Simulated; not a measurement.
Values are calculated unless marked as measured or tabulated.
Initial-state core-level shifts of the dubnium ion Db2+ when its valence configuration changes from [Rn] 5f14 6d2 7s1. Level of theory: scalar-relativistic Kohn-Sham, PBEsol, spin-polarised, spherical densities, point nucleus; open shells are filled with parallel spins first (spin-orbit coupling, left out, can overturn this in heavy ions) (a radial shooting solver on a logarithmic mesh with Libxc functionals). Shifts are changes of the shell-averaged eigenvalues in eV (positive: less bound).

| valence | 1s | 2p | 3s | 4d |
|---|---|---|---|---|
| 5f14 6d1 7s2 | -1.932 | -2.021 | -1.988 | -1.977 |
| 5f13 6d2 7s1 7p1 | -10.739 | -11.147 | -11.624 | -11.455 |
| 5f13 6d3 7s1 | -6.874 | -7.204 | -7.716 | -7.559 |
| 5f14 6d1 7s1 7p1 | -3.748 | -3.821 | -3.786 | -3.778 |
| 5f14 6d2.5 7s0.5 | +0.881 | +0.926 | +0.911 | +0.907 |
| 5f13 6d2 7s2 | -8.969 | -9.392 | -9.868 | -9.696 |
| 5f14 6d2 7p1 | -1.926 | -1.902 | -1.902 | -1.906 |
| 5f13.5 6d2 7s1 7p0.5 | -5.321 | -5.520 | -5.752 | -5.675 |
| 5f14 6d3 | +1.744 | +1.833 | +1.805 | +1.797 |

Time and hardware: 10 timed runs behind this needed 0.54 to 0.58 s of wall time each (median 0.55 s), on one thread (processor not recorded).
